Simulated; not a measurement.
Minus the highest occupied eigenvalue as an estimate of the ionisation energy, Pr20+ to Pr39+. The LB94 potential has the -1/r tail that LDA and GGA lack but no energy functional. All-electron calculation, Dirac Kohn-Sham, LB94 model potential, spin-unpolarised, spherical densities, finite nucleus; open shells fill j = l - 1/2 first; Fermi nuclear charge, rms radius 4.8919 fm. Program: a radial shooting solver on a logarithmic mesh with Libxc functionals.

species	configuration	HOMO	-e(HOMO) (eV)	<r> (bohr)	IE, NIST (eV)	kind
Pr20+	[Kr] 4d3	4d3/2	590.21	0.625	590	theory
Pr21+	[Kr] 4d2	4d3/2	627.00	0.617	627	theory
Pr22+	[Kr] 4d1	4d3/2	664.49	0.609	663	theory
Pr23+	[Kr]	4p3/2	804.03	0.598	803	theory
Pr24+	[Ar] 3d10 4s2 4p5	4p3/2	842.97	0.592	840	theory
Pr25+	[Ar] 3d10 4s2 4p4	4p3/2	882.44	0.587	880	theory
Pr26+	[Ar] 3d10 4s2 4p3	4p3/2	922.43	0.581	920	theory
Pr27+	[Ar] 3d10 4s2 4p2	4p1/2	992.61	0.558	985	theory
Pr28+	[Ar] 3d10 4s2 4p1	4p1/2	1034.9	0.552	1028	theory
Pr29+	[Ar] 3d10 4s2	4s1/2	1139.3	0.547	1124	theory
Pr30+	[Ar] 3d10 4s1	4s1/2	1183.0	0.542	1170	semi-emp.
Pr31+	[Ar] 3d10	3d5/2	2006.1	0.241	2019	theory
Pr32+	[Ar] 3d9	3d5/2	2099.1	0.239	2108	theory
Pr33+	[Ar] 3d8	3d5/2	2193.6	0.236	2202	theory
Pr34+	[Ar] 3d7	3d5/2	2289.6	0.234	2304	theory
Pr35+	[Ar] 3d6	3d5/2	2387.2	0.231	2400	theory
Pr36+	[Ar] 3d5	3d5/2	2486.3	0.229	2501	theory
Pr37+	[Ar] 3d4	3d3/2	2612.8	0.223	2628	theory
Pr38+	[Ar] 3d3	3d3/2	2716.2	0.221	2729	theory
Pr39+	[Ar] 3d2	3d3/2	2821.0	0.218	2838	theory

Reference values: NIST Atomic Spectra Database (exp. = measured, semi-emp. = semi-empirical, theory = theoretical value adopted there). Spin polarisation and multiplet splitting are left out.

Beside tabulated values, note that spin-unpolarised runs miss the spin-polarisation part of the exchange energy of open shells.

Time and hardware: 20 timed runs behind this took 0.1 to 0.17 s of wall time each (median 0.12 s), on one thread (processor not recorded).
